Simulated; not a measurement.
Harmonic frequencies (cm⁻¹) at PBE0-D4/def2-TZVP from the program: 135, 229, 246, 568, 642, 715, 874, 916, 932, 946, 948, 981, 1092, 1165, 1174, 1276, 1368, 1522, 2221, 2233, 2239, 3099, 3105, 3190.

Q: Which molecule is it?
A. `CC(=O)[SiH3]`
B. `CC[Si]O`
C. `[SiH3]C1CO1`
D. `O=CC[SiH3]`

A: C.

Wall-clock times of runs on species here: PBE0-D4/def2-TZVP vibrational analysis (4 runs), 71 s to 2.8 min each. They ran on 2 to 4 threads of various Arm Neoverse and Intel Xeon processors (where recorded). Some shared hosts; development build.
